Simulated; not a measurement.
The same β-hydride elimination along the group B, Al, In.

Isolated molecules relaxed with PBE0-D4/def2-TZVP; ΔE leaves out vibrations. CCSD(T)/CBS adds triple-zeta CCSD(T) − MP2 to the extrapolated MP2 energy (def2 sets, frozen cores). Small cases extrapolate CCSD(T) itself. def2 core potentials past Kr. For In outer-core shells are correlated without core-valence functions, which leaves a few kJ/mol of doubt a bond. One conformer a species, not always the lowest.

(1) Order these by ΔE at CCSD(T)/CBS, lowest first. (Estimate.)
A. `C[NH][InH][F]` → `[F][InH2]` + `C=N`
B. `C[NH][AlH][F]` → `[F][AlH2]` + `C=N`
C. `CNBF` → `BF` + `C=N`

Largest T1 diagnostic: 0.016, for `[F][InH2]`.

Extrapolated directly: `CNBF` → `BF` + `C=N`.

Answers

(1) A (+142.9 kJ/mol), B (+220.4 kJ/mol), C (+268.5 kJ/mol).

Wall-clock times of runs on species here: PBE0-D4/def2-TZVP vibrational analysis (7 runs), 2.1 s to 2.2 min each. They ran on 2 to 4 threads of AMD EPYC 7R13 or Arm Neoverse V2 (where recorded). Some shared hosts; development build.
